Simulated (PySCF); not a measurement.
[Tl(CCH)2]− at several levels of theory

Computed with PySCF 2.14.0 (density fitting, no spin-orbit coupling) at the geometry relaxed with BP86:

```xyz
7
[Tl(CCH)2]− (singlet)
Tl   -1.4077   -1.2575    0.0000
C    -0.1983   -0.1771    1.8312
C     0.2331    0.2082    2.9349
H     0.6348    0.5671    3.8762
C    -0.1983   -0.1771   -1.8312
C     0.2331    0.2082   -2.9349
H     0.6348    0.5671   -3.8762
```

```
level                                           basis    state  HOMO (eV)  gap (eV)  charge on Tl1 (e)  dipole about the centre of mass (D)  largest force component (eV/Å)
 BP86  Tl def2-SVP with ECP60, C def2-SVP, H def2-SVP  singlet      -0.70      2.84              -0.03                                 4.40                            0.01
B3LYP                                        the same  singlet      -1.39      4.01               0.03                                 4.52                            1.04
 TPSS                                        the same  singlet      -0.62      3.00               0.04                                 4.50                            0.32
wB97X                                        the same  singlet      -3.62      8.07               0.09                                 4.52                            1.36
M06-L                                        the same  singlet      -0.71      3.25               0.16                                 4.72                            0.78
 BP86       Tl x2c-SVPall, C x2c-SVPall, H x2c-SVPall  singlet      -0.72      2.90               0.07                                 4.45                            0.31
```

Charges are Mulliken's, which hang on the basis. The relaxation used the grid (50, 194), these runs (75, 302) or, all-electron (x2c bases, spin-free X2C Hamiltonian), (99, 590).

**Question.** What does BP86 with Tl def2-TZVP with ECP60, C def2-TZVP, H def2-TZVP give here?

**Answer.** state singlet, HOMO (eV) -0.97, gap (eV) 2.91, charge on Tl1 (e) 0.20, dipole about the centre of mass (D) 4.81, largest force component (eV/Å) 0.71. Time: 14 s on 2 threads of Arm Neoverse V2 (shared host), from free ions and atoms.

In the first row's basis the gap widens with exact exchange: 2.8 to 3.2 eV for BP86, TPSS, M06-L (none); 4.0 eV for B3LYP (a fixed share); 8.1 eV for wB97X (rising or full at long range).
